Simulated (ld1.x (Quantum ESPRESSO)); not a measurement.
Scattering properties, TM potential for Ta

| Quantity | Value |
| --- | --- |
| Element | Ta |
| Generator | ld1.x (Quantum ESPRESSO) 7.5 |
| Type | norm-conserving Troullier–Martins (Kleinman–Bylander form) |
| Functional | PBE |
| Relativity | fully relativistic |
| Frozen core | [Kr] 4d10 4f14 5s2 |
| Valence charge | 11 |
| Reference configuration | 5p6 5d3 6s0 6p0 (charge +2) |
| Partial waves | 5p (bound): rc 2.15 bohr; 5d (bound): rc 1.55 bohr; 6s (bound, empty): rc 2.60 bohr |
| Local potential | the s channel |
| Core correction | Bessel-smoothed model core, default radius (core density twice the valence density) |

Open shells are filled in proportion to 2j + 1 (rel_dist='average').

The phase is arctan(r·u′/u) with u = r·R(r), unwrapped; energies in Ry, scanned from -6 to 5 Ry. A pole is an energy at which the radial function vanishes at the test radius. The pseudo phase is shifted by a multiple of π to meet the all-electron one at the reference energy, and phase errors are pseudo minus all-electron; the curves can meet again beyond the range given. Levels narrower than the energy grid can be missing from the lists of poles.

| channel | radius (bohr) | reference energy (Ry) | poles, all-electron | poles, pseudo | unbroken range about the reference energy with phases within 0.05 rad | phase error 1 Ry above the reference energy (rad) |
| --- | --- | --- | --- | --- | --- | --- |
| s | 2.87 | -1.35 | 0.46 | 0.33, 4.89 | below 1.3 | -0.009 |
| p1/2 | 2.87 | -4.50 | -4.46, 1.56 | -4.46, 3.18 | below -2.0 | +0.008 |
| p3/2 | 2.87 | -3.86 | -3.79, 2.06 | -3.79, 3.57 | below -1.7 | +0.011 |
| d3/2 | 2.87 | -1.38 | -0.96, 4.36 | -0.95 | below 0.2 | +0.020 |
| d5/2 | 2.87 | -1.32 | -0.87, 4.50 | -0.85 | below 0.3 | +0.019 |

Phases in the d5/2 channel:

```
E (Ry)  all-electron  pseudo
 -6.00         1.412   1.412
 -5.74         1.407   1.408
 -5.48         1.402   1.403
 -5.22         1.397   1.397
 -4.96         1.391   1.391
 -4.70         1.384   1.385
 -4.44         1.376   1.377
 -4.18         1.367   1.368
 -3.92         1.357   1.358
 -3.66         1.345   1.346
 -3.40         1.330   1.332
 -3.14         1.312   1.314
 -2.88         1.288   1.291
 -2.62         1.255   1.259
 -2.36         1.206   1.211
 -2.10         1.122   1.129
 -1.84         0.936   0.946
 -1.58         0.267   0.281
 -1.32        -1.061  -1.061
 -1.06        -1.458  -1.454
 -0.80        -1.601  -1.592
 -0.54        -1.682  -1.669
 -0.28        -1.745  -1.725
 -0.02        -1.805  -1.775
  0.24        -1.873  -1.825
  0.50        -1.962  -1.883
  0.76        -2.094  -1.957
  1.02        -2.325  -2.060
  1.28        -2.770  -2.219
  1.54        -3.454  -2.489
  1.80        -3.974  -2.948
  2.06        -4.242  -3.519
  2.32        -4.388  -3.941
  2.58        -4.478  -4.183
  2.84        -4.538  -4.326
  3.10        -4.583  -4.418
  3.36        -4.617  -4.481
  3.62        -4.644  -4.528
  3.88        -4.668  -4.563
  4.14        -4.688  -4.592
  4.40        -4.706  -4.615
  4.66        -4.723  -4.635
  4.92        -4.739  -4.652
```

Run time: the run behind this needed 2.4 s of wall time on one thread (processor not recorded).
